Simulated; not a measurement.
[Al(NCS)(H2O)5]2+ (CH10AlNO5S²⁺). The state is a singlet with charge 2. Geometry PBE-D4/def2-SVP.

Cartesian coordinates in Å:
```
Al 0.015 0.042 -0.081
C -0.502 -1.323 2.558
N -0.292 -0.768 1.484
O 0.356 0.934 -1.806
O 0.613 1.690 0.812
O -0.559 -1.546 -1.091
O -1.792 0.856 -0.354
O 1.925 -0.504 -0.327
S -0.772 -2.032 3.931
H 1.203 0.906 -2.300
H -0.291 1.477 -2.305
H 0.596 1.660 1.795
H 0.918 2.577 0.524
H -0.845 -2.307 -0.538
H -0.623 -1.795 -2.038
H -2.106 1.496 0.322
H -2.550 0.251 -0.506
H 2.117 -1.465 -0.387
H 2.588 -0.149 0.306
```

(1) Estimate the orbital energies around the gap (eV) with HF/STO-3G, LDA (SPW92)/def2-TZVP, PBE-D4/def2-SVP, PBE0-D4/def2-TZVP, ωB97X-V/def2-TZVP.

## Answers

(1) 
```tsv
orbital	HF/STO-3G	LDA (SPW92)/def2-TZVP	PBE-D4/def2-SVP	PBE0-D4/def2-TZVP	ωB97X-V/def2-TZVP
HOMO−13	-25.56	-20.81	-20.62	-22.62	-25.28
HOMO−12	-25.18	-20.76	-20.56	-22.58	-25.22
HOMO−11	-24.32	-20.07	-19.87	-21.87	-24.45
HOMO−10	-23.31	-19.47	-19.23	-21.29	-23.88
HOMO−9	-23.06	-18.18	-17.86	-20.00	-22.70
HOMO−8	-22.86	-17.95	-17.64	-19.76	-22.41
HOMO−7	-22.57	-17.82	-17.49	-19.62	-22.29
HOMO−6	-22.43	-17.67	-17.37	-19.47	-22.10
HOMO−5	-22.08	-17.57	-17.25	-19.36	-22.01
HOMO−4	-18.76	-16.76	-16.46	-18.17	-20.64
HOMO−3	-18.72	-16.26	-15.95	-17.59	-20.25
HOMO−2	-18.04	-16.09	-15.79	-17.45	-20.10
HOMO−1	-11.99	-12.61	-12.31	-13.50	-15.65
HOMO	-11.98	-12.53	-12.24	-13.43	-15.59
LUMO	0.12	-9.59	-9.12	-8.54	-6.56
LUMO+1	1.73	-8.56	-8.10	-7.48	-5.48
LUMO+2	1.90	-8.41	-7.95	-7.32	-5.31
LUMO+3	4.37	-8.00	-7.53	-6.93	-4.96
LUMO+4	4.45	-7.54	-7.07	-6.42	-4.39
LUMO+5	4.90	-7.51	-7.04	-6.36	-4.17
```

Time and hardware: 5 timed runs behind this (inputs of 19 atoms) took 0.3 to 19 s of wall time each (median 2.7 s), on 4 threads of Arm Neoverse V2. Of these: PBE-D4/def2-SVP single point, 2.2 s; PBE0-D4/def2-TZVP single point, 8.5 s; wB97X-V/def2-TZVP single point, 19 s. Launch command: `dft run in.yaml --threads 4 --pin off --events-out ev --progress --plain --max-ram 8704MiB`. Each time covers all that its run computed. The hosts were shared, and the program was a development build.
